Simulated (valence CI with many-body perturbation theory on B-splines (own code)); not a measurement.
## A CI+MBPT run for Hs84+

Calculated by relativistic CI+MBPT: six valence electrons over a frozen Dirac-Fock core [Ar], radial functions for each j: 7 s, 7 p, 8 d, 6 f, 4 g, 1 h, with the one-electron correlation potential Σ1 (screened to all orders), the two-electron term Σ2, the three-electron term Σ3, Breit, model QED; selected single and double excitations, second order for the rest, scaled by the run's own slope (own B-spline code, finite nucleus).

Command, and the settings that its task file holds:

```sh
python run_cv.py task.json out
```

```
atom Hs  Z=108  mass_number=269  rms_radius_fm=5.9666
core [Ar]
valence 3d6
avg = 1
basis = M
breit = 1
cap = 60000
capref = 1200
cscale = 1
de = 0.0
dress = 0
eps = 2e-08
extrap = 1
h = 0.27
hh = 1
l2 = 3
lcore = 6
maxit = 60
n2 = 5
natural = 1
nlev = 35
nno = [4, 4, 5, 4, 3, 1]
nroot = 26
nsp = [3, 3, 3, 2, 1, 0]
pt2 = 1
qed = 1
rpa = 1
s1 = 1
s2 = 1
s3 = 1
screen = 1
tol = 2e-05
whole = 1
```

(1) Roughly how long does this run take on one core of Intel(R) Xeon(R) Processor @ 2.30GHz, and how much memory?

Log. The first blocks belong to the next ion, which gives the ionisation energy. Fields: 2J, parity (1 odd), roots, reference size, generating configurations, candidates as configurations/state functions, variational space P, stored matrix elements, Davidson steps; e2 is the range of second-order energies in hartree. The first line gives the box (bohr), its intervals, the orbitals and the steps of their self-consistent field. Window is the range of levels sought, series limit the energy at which the first omitted orbital would enter, core excitation an estimate of the first excitation out of the core, left out the lowest levels not solved, and shifts from estimates the range by which levels moved from their first estimate, all in cm⁻¹.

```
rmax 1.3 intervals 53 orbitals 59 references ['3d6', '3d5 4s', '3d5 4p'] scf 3 t 1.3
2J=5 par=0 roots 2 ref 81 generators 3 cand 3453/45011 P 582/6000 nnz 9.7e+06 it 4
2J=5 par=0 roots 2 ref 81 generators 4 cand 2889/39092 P 2035/26245 nnz 1.6e+08 it 5
   second order: generators 4 cand 1436/18847 e2 -0.00008 -0.00001
reference levels 654, estimated 15, window 3515941 1/cm; series limit 73654503, core excitation 4394927
2J=8 par=0 roots 3 ref 77 generators 3 cand 3873/75099 P 611/11974 nnz 3.6e+07 it 5
2J=8 par=0 roots 3 ref 77 generators 4 cand 3421/65693 P 1478/29151 nnz 2e+08 it 5
   second order: generators 5 cand 5062/187948 e2 -0.00178 -0.00104
2J=4 par=0 roots 3 ref 86 generators 3 cand 3957/64527 P 726/11992 nnz 3.6e+07 it 5
2J=4 par=0 roots 3 ref 86 generators 3 cand 3412/55111 P 1761/29410 nnz 1.9e+08 it 5
   second order: generators 5 cand 4900/156545 e2 -0.00121 -0.00065
2J=0 par=0 roots 2 ref 26 generators 3 cand 3082/13839 P 2137/10896 nnz 2.4e+07 it 4
2J=0 par=0 roots 2 ref 26 generators 3 cand 1508/5467 P 2532/13097 nnz 3.3e+07 it 4
   second order: generators 5 cand 5186/47056 e2 -0.00003 -0.00003
2J=6 par=0 roots 3 ref 88 generators 2 cand 3387/74270 P 447/11962 nnz 3.9e+07 it 5
2J=6 par=0 roots 3 ref 88 generators 2 cand 3051/64894 P 1084/28059 nnz 1.8e+08 it 7
   second order: generators 3 cand 2414/48797 e2 -0.00145 -0.00134
2J=12 par=0 roots 1 ref 31 generators 1 cand 2424/48356 P 620/11974 nnz 4e+07 it 4
2J=12 par=0 roots 1 ref 31 generators 2 cand 2737/42862 P 1477/27657 nnz 1.8e+08 it 5
   second order: generators 2 cand 1880/27179 e2 -0.00037 -0.00037
2J=10 par=0 roots 1 ref 52 generators 1 cand 2492/60617 P 478/11991 nnz 4e+07 it 4
2J=10 par=0 roots 1 ref 52 generators 1 cand 2136/51175 P 1163/27351 nnz 1.8e+08 it 5
   second order: generators 2 cand 2292/40899 e2 -0.00096 -0.00096
2J=2 par=0 roots 2 ref 60 generators 2 cand 3317/42269 P 774/11997 nnz 3.4e+07 it 5
2J=2 par=0 roots 2 ref 60 generators 3 cand 2702/32827 P 1982/30349 nnz 1.9e+08 it 5
   second order: generators 4 cand 4034/117328 e2 -0.00007 -0.00007
left out: unestimated 6607937, estimated none, shifts from estimates -479 to 877
operators 1.0
```

The Davidson iterations converged.

No measured spectrum was set against this ion. As an estimate, large intervals hold to a few tenths of a per cent, small ones and those within an open d or f shell to about a per cent. Among the levels kept, up to 420 cm⁻¹ of a level comes from second order outside the variational space, and about a tenth of that is noise between levels of different J, which matters for small intervals. The list stops below the first excitations out of the core. Only levels of the ground parity were solved; by the run's estimate the other parity begins above the list, which can be wrong where configurations are misplaced.

| Property | Result |
| --- | --- |
| Valence energy | -2840.551 hartree |
| Ionisation energy | 12045 eV (NIST: 12040 ± 200 eV (theoretical)) |
| Reference configurations for the orbitals | 3d6, 3d5 4s, 3d5 4p |
| Radial orbitals | 59 |
| Box radius | 1.348 bohr |
| Largest variational space | 30349 |
| Lowest levels | (3d3/2^4 3d5/2^2) J=4 0.00, (3d3/2^4 3d5/2^2) J=2 15.07, (3d3/2^4 3d5/2^2) J=0 50.53, (3d3/2^3 3d5/2^3) J=4 405.42, (3d3/2^3 3d5/2^3) J=3 [a] 406.72, (3d3/2^3 3d5/2^3) J=6 413.89, (3d3/2^3 3d5/2^3) J=5 415.81, (3d3/2^3 3d5/2^3) J=1 416.01, (3d3/2^3 3d5/2^3) J=2 430.89, (3d3/2^3 3d5/2^3) J=3 [b] 432.70 eV |

Levels are named by their leading jj configuration (3d3/2^4 stands for four electrons in 3d with j = 3/2), which in mixed levels can hold well under half, so a name can repeat and another be missing. Letters in brackets count levels of one name in rising energy.

Results:

(1) 4.3 min on 1 thread of Intel(R) Xeon(R) Processor @ 2.30GHz, on a shared host, peak memory 1.5 GiB.
